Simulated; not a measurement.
Reaction (substitution at a C–Ge bond): `[CH3][GeH2][GeH3]` + `[NH2][Al]([OH])[SiH3]` → `C[O][Al]([NH2])[SiH3]` + digermane

Calculated with an electronic-structure code (gas phase, PBE0-D4/def2-TZVP geometries, no zero-point term in ΔE). CBS: MP2 limit from def2 TZ/QZ plus the TZ coupled-cluster correction, frozen cores. Functionals use def2-TZVPP. B3LYP here is the variant with VWN-RPA as its local correlation; programs differ in this. For Ge outer-core shells are correlated without core-valence functions, which leaves a few kJ/mol of doubt a bond. Scalar relativity is left out up to krypton. Each species was taken in one conformer, which may not be the lowest.

```tsv
level	ΔE (eV)
ωB97M-V	0.88
B2PLYP	0.88
PBE	0.86
r2SCAN	0.89
PBE0	0.87
B3LYP	0.81
CCSD(T)/def2-TZVPP	0.92
MP2/def2-QZVPP	1.03
```

Question: What does CCSD(T)/CBS give? (Best estimate.)

Answer: Computed: +0.95 eV. The listed levels differ from it by -0.07, -0.07, -0.09, -0.06, -0.08, -0.14, -0.03, 0.08 eV.

Largest T1 diagnostic among the species: 0.013.

In def2-TZVPP, CCSD(T) changes the Hartree–Fock value by +0.18 eV (the triples alone add +0.02 eV) and MP2 changes it by +0.27 eV.

CCSD(T)/CBS has its own doubt, a few kJ/mol and more with outer-core shells, so smaller differences from it don't rank the levels.

Wall times of runs on species here (8 to 13 atoms): PBE0-D4/def2-TZVPP single point (4 runs), 2.3 to 4.1 s each on 2 to 4 threads; CCSD(T)/def2-TZVPP single point (4 runs), 1.9 s to 4.2 min each on 2 to 4 threads, plus one NVIDIA H100 GPU for one of the runs. The processor was Arm Neoverse V1 (where recorded). Some hosts and some GPUs were shared, so the times are rough. The program was a development build.
